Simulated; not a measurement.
**What each rung costs, and what it gives**

Saddle point of C3H11AlS, singlet (C₃H₉Al ([CH3][Al]([CH3])[CH3]) + H₂S → C₂H₇AlS ([CH3][Al]([CH3])[SH]) + CH₄; bonds formed: C2–H5; dative contacts that become bonds: Al1–S6; bonds broken: Al1–C2, H5–S6), PBE0-D4/def2-TZVP structure:

Al1  (-0.073, -0.209, -0.211)
C2  (0.745, 1.417, 0.817)
C3  (0.912, -0.521, -1.870)
C4  (-2.015, -0.279, 0.004)
H5  (0.984, -0.067, 1.317)
S6  (0.979, -1.620, 1.493)
H7  (0.256, 2.093, 0.097)
H8  (0.383, 1.726, 1.800)
H9  (1.814, 1.628, 0.745)
H10  (0.631, -1.472, -2.331)
H11  (0.710, 0.266, -2.605)
H12  (1.994, -0.542, -1.708)
H13  (-2.512, 0.423, -0.674)
H14  (-2.332, -0.025, 1.020)
H15  (-2.407, -1.275, -0.224)
H16  (-0.069, -1.541, 2.330)
(Å)

Barriers are electronic and count from the start structure reached by relaxing down the imaginary mode.

Computed with an electronic-structure code (basis: as named in each row); correlated methods freeze the cores. B3LYP uses VWN-RPA correlation. Extrapolation: Hartree–Fock as exp(−7.88 √X), correlation as X^−2.97.

Times are rough, for one single point on 8 threads of a shared host (Arm Neoverse V1).

The estimate by CCSD(T) at an estimated basis limit (MP2 extrapolated from triple and quadruple zeta, plus CCSD(T) − MP2 in triple zeta) is 66.9 kJ/mol.

```json
{"method": "HF", "basis": "STO-3G", "time (s)": "under 1", "barrier (kJ/mol)": "217.5", "method less estimate": "150.7"}
{"method": "PBE-D4", "basis": "STO-3G", "time (s)": "under 1", "barrier (kJ/mol)": "89.8", "method less estimate": "22.9"}
{"method": "SPW92", "basis": "def2-SVP", "time (s)": "under 1", "barrier (kJ/mol)": "15.9", "method less estimate": "-51.0"}
{"method": "B3LYP-D4", "basis": "6-31G", "time (s)": "under 1", "barrier (kJ/mol)": "63.1", "method less estimate": "-3.8"}
{"method": "PBE-D4", "basis": "def2-SVP", "time (s)": "under 1", "barrier (kJ/mol)": "34.7", "method less estimate": "-32.2"}
{"method": "PBE0-D4", "basis": "def2-SVP", "time (s)": "under 1", "barrier (kJ/mol)": "49.5", "method less estimate": "-17.4"}
{"method": "SPW92", "basis": "def2-TZVPP", "time (s)": "1", "barrier (kJ/mol)": "19.8", "method less estimate": "-47.1"}
{"method": "PBE-D4", "basis": "def2-TZVPP", "time (s)": "2", "barrier (kJ/mol)": "37.1", "method less estimate": "-29.7"}
{"method": "BLYP-D4", "basis": "def2-TZVPP", "time (s)": "2", "barrier (kJ/mol)": "52.2", "method less estimate": "-14.6"}
{"method": "B3LYP-D4", "basis": "def2-TZVPP", "time (s)": "3", "barrier (kJ/mol)": "61.4", "method less estimate": "-5.5"}
{"method": "BHLYP-D4", "basis": "def2-TZVPP", "time (s)": "3", "barrier (kJ/mol)": "78.0", "method less estimate": "11.1"}
{"method": "PBE0-D4", "basis": "def2-TZVPP", "time (s)": "3", "barrier (kJ/mol)": "49.8", "method less estimate": "-17.0"}
{"method": "CAM-B3LYP-D4", "basis": "def2-TZVPP", "time (s)": "3", "barrier (kJ/mol)": "68.4", "method less estimate": "1.5"}
{"method": "wB97M-V", "basis": "def2-SVP", "time (s)": "4", "barrier (kJ/mol)": "66.1", "method less estimate": "-0.8"}
{"method": "r2SCAN-D4", "basis": "def2-TZVPP", "time (s)": "4", "barrier (kJ/mol)": "42.9", "method less estimate": "-24.0"}
{"method": "r2SCAN0-D4", "basis": "def2-TZVPP", "time (s)": "5", "barrier (kJ/mol)": "53.3", "method less estimate": "-13.5"}
{"method": "B2PLYP", "basis": "def2-TZVPP", "time (s)": "6", "barrier (kJ/mol)": "65.4", "method less estimate": "-1.5"}
{"method": "PBE-QIDH", "basis": "def2-TZVPP", "time (s)": "6", "barrier (kJ/mol)": "60.4", "method less estimate": "-6.5"}
{"method": "RPA on PBE", "basis": "def2-TZVPP", "time (s)": "6", "barrier (kJ/mol)": "72.7", "method less estimate": "5.8"}
{"method": "CCSD(T)", "basis": "def2-SVP", "time (s)": "8", "barrier (kJ/mol)": "80.6", "method less estimate": "13.8"}
{"method": "wB97X-V", "basis": "def2-TZVPP", "time (s)": "8", "barrier (kJ/mol)": "69.5", "method less estimate": "2.7"}
{"method": "B97M-V", "basis": "def2-TZVPP", "time (s)": "8", "barrier (kJ/mol)": "56.6", "method less estimate": "-10.2"}
{"method": "wB97M-V", "basis": "def2-TZVPP", "time (s)": "8", "barrier (kJ/mol)": "67.7", "method less estimate": "0.8"}
{"method": "MP2", "basis": "def2-QZVPP", "time (s)": "30", "barrier (kJ/mol)": "59.9", "method less estimate": "-7.0"}
{"method": "CCSD(T)", "basis": "def2-TZVPP", "time (s)": "300", "barrier (kJ/mol)": "70.5", "method less estimate": "3.6"}
```

All methods are single points on the PBE0-D4 structures.

No T1 diagnostic of these runs exceeds 0.010.

Exchanges of this kind with a chalcogen hydride build sulfide and selenide films.

Labels in which every atom is bracketed show which atoms are joined, not bond orders.
